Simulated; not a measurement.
The gradient vanishes at this geometry of IrH3.

```xyz
4

Ir     0.0078     0.0219     0.6575
H      1.2546    -0.0149    -0.2338
H     -0.6251     1.0848    -0.2482
H     -0.6374    -1.0918    -0.1755
```
Charge 0, spin multiplicity 1.

Task: Minimum or saddle, according to r2SCAN/def2-TZVP with def2 ECPs, unrestricted?

Result: Minimum. Vibrational wavenumbers (cm⁻¹): 739, 739, 741, 2429, 2429, 2468. No other multiplicity that converged ends lower. At this point <S²> = 0.00. Spin–orbit coupling is left out, which matters for heavy atoms.
